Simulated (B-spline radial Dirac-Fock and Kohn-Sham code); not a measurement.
# Cf³⁺: non-radiative channels of the 2s vacancy

System: Cf³⁺, configuration [Rn] 5f9, inside a Watson sphere of charge -3 and radius 2.2 Å (a model of the Madelung potential; inside it an electron's potential energy is raised by 19.6 eV).

These are calculated numbers from a B-spline atomic structure program; the model is a relativistic independent-particle model: LDA orbitals of the hole state, radiative multipoles to third order, Auger rates from the Coulomb interaction with a continuum orbital, Dirac-Fock energies. Kinetic energies are configuration averages from the vacuum level; the two-hole energies are estimated from single-hole states.

```
transition  kinetic energy (eV)  width (meV)  share (%)
   L1-L2N6                308.4          197        1.4
   L1-L2N7                325.3          264        1.9
   L1-L3M3                842.9          420        3.0
   L1-L3M4               1459.2         3380       24.6
   L1-L3M5               1709.6         4020       29.2
   L1-L3N1               4214.9          252        1.8
   L1-L3N4               5043.8          556        4.0
   L1-L3N5               5107.3          645        4.7
   L1-L3N6               5509.8          334        2.4
   L1-L3N7               5526.8          395        2.9
   L1-L3O5               5945.3          129        0.9
   L1-M1M2              12788.2          188        1.4
   L1-M1M3              14025.3          255        1.8
   L1-M1M4              14645.6          182        1.3
   L1-M1M5              14885.1          210        1.5
   L1-M4M5              17156.5          278        2.0
```

Coster-Kronig rates are the weakest part of this model and often come out 1.5 to 2.5 times too large. The listed channels hold 85 % of the non-radiative rate. Summed by principal shells, of 13.8 eV in all: LLM 56.8 %, LLN 20.8 %, LMM 10.4 %, LLO 5.0 %, LMN 4.7 %, LMO 1.0 %.
